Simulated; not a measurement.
Reactions of `B[CH](C)[ZnH]`.

Isolated molecules relaxed with PBE0-D4/def2-TZVP; ΔE leaves out vibrations. CCSD(T)/CBS adds triple-zeta CCSD(T) − MP2 to the extrapolated MP2 energy (def2 sets, frozen cores). This one scheme is used for every species. Double bonds are as drawn, so ΔE can hold a change between cis and trans. Functionals use def2-TZVPP. For Br, Ge outer-core shells are correlated without core-valence functions, which leaves a few kJ/mol of doubt a bond. Scalar relativity is left out up to krypton. One conformer a species, not always the lowest.

| reaction | CCSD(T)/CBS(def2) (kJ/mol) |
| --- | --- |
| `B[CH](C)[ZnH]` + H–F → `BC(C)F` + `[ZnH2]` | ? |
| `B[CH](C)[ZnH]` + `[SiH3]/C=C/Cl` → `B/C([SiH3])=C\Cl` + `C[CH2][ZnH]` | 40 |
| `B[CH](C)[ZnH]` + `C/N=C/O` → `O/C=[N]/[ZnH]` + `BC(C)C` | ? |
| `B[CH](C)[ZnH]` + H₂ → `C[CH2][ZnH]` + BH₃ | 48 |
| `B[CH](C)[ZnH]` → `B[CH2][Zn][CH3]` | -46 |
| `B[CH](C)[ZnH]` → `C[B](C)[ZnH]` | 4 |
| `B[CH](C)[ZnH]` + `C[SiH2][O][GeH3]` → `C[SiH2][O][ZnH]` + `B[CH](C)[GeH3]` | -19 |
| `B[CH](C)[ZnH]` → `[BH2][Zn][CH2]C` | ? |
| `B[CH](C)[ZnH]` + `ClBBr` → `BBBr` + `C[CH](Cl)[ZnH]` | 205 |
| `B[CH](C)[ZnH]` + `[OH][GeH3]` → `B[O][GeH3]` + `C[CH2][ZnH]` | -85 |

Fill in the missing values. (An estimate is asked.)

The program gave: `B[CH](C)[ZnH]` + H–F → `BC(C)F` + `[ZnH2]`: +122.2 kJ/mol; `B[CH](C)[ZnH]` + `C/N=C/O` → `O/C=[N]/[ZnH]` + `BC(C)C`: -19.5 kJ/mol; `B[CH](C)[ZnH]` → `[BH2][Zn][CH2]C`: +85.5 kJ/mol.

Largest T1 diagnostic: 0.017, for `O/C=[N]/[ZnH]`.

Wall times of runs on species here (2 to 13 atoms): PBE0-D4/def2-TZVPP single point (23 runs), 0.05 to 6 s each on 2 to 4 threads; PBE0-D4/def2-TZVP vibrational analysis (17 runs), 0.15 s to 5.3 min each on 2 to 4 threads, plus one NVIDIA H100 GPU for one of the runs. They ran on various AMD EPYC, Arm Neoverse and Intel Xeon processors (where recorded). Some hosts and some GPUs were shared, and the program was a development build.
